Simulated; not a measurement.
Task: Coulomb parameter of the 4f shell of the promethium ion Pm2+ in the model configuration [Xe] 4f4 6s1, as a second difference U = [E(n + 0.25) + E(n - 0.25) - 2 E(n)] / (0.25)^2 with all orbitals relaxed. "Bare": the charge of the atom changes with n. "Screened": the 6s shell takes up the change at fixed total charge, which measures U(4f,4f) + U(6s,6s) - 2 U(4f,6s). Calculated with a radial shooting solver on a logarithmic mesh with Libxc functionals: scalar-relativistic Kohn-Sham, PBE, spin-unpolarised, spherical densities, point nucleus. Estimate both.

Result: U(bare) = 16.902 eV, U(screened by 6s) = 7.110 eV, against the Slater integral F0(4f,4f) = 26.860 eV with frozen orbitals.

Run times: 5 timed runs behind this took 0.19 to 0.21 s of wall time each (median 0.2 s), on one thread of Arm Neoverse N1. The hosts were shared with other jobs.
